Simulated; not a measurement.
The numbers below are computed, except where a source is named.
Problem. The mean radii <r> (bohr) of the occupied orbitals of an atom or ion are listed with their occupations. Code: a radial shooting solver on a logarithmic mesh with Libxc functionals. Model: scalar-relativistic Kohn-Sham, PBEsol, spin-polarised, spherical densities, finite nucleus; Fermi nuclear charge, rms radius of each element as measured or else 0.836 A^(1/3) + 0.57 fm.

| orbital | occ. | <r> |
|---|---|---|
| 1s up | 1 | 0.01323 |
| 1s down | 1 | 0.01323 |
| 2s up | 1 | 0.05548 |
| 2s down | 1 | 0.05548 |
| 2p up | 3 | 0.05197 |
| 2p down | 3 | 0.05196 |
| 3s up | 1 | 0.1419 |
| 3s down | 1 | 0.1419 |
| 3p up | 3 | 0.1460 |
| 3p down | 3 | 0.1459 |
| 3d up | 5 | 0.1325 |
| 3d down | 5 | 0.1324 |
| 4s up | 1 | 0.2867 |
| 4s down | 1 | 0.2868 |
| 4p up | 3 | 0.3016 |
| 4p down | 3 | 0.3018 |
| 4d up | 5 | 0.2999 |

Name the element and its charge. Open shells, if any, are filled with parallel spins first.

Solution. Z = 94, plutonium, charge +53: Pu53+ in [Kr] 4d5. The 1s radius gives Z: for a bare nucleus <r> = (2 gamma + 1)/(2Z) with gamma = sqrt(1 - (Z/c)^2), 0.01306 bohr for Z = 94, and screening makes it slightly larger (0.01323 here). The occupations add up to 41, and the charge is Z minus that.

Time and hardware: the calculation behind this took 0.17 s of wall time on one thread (processor not recorded).
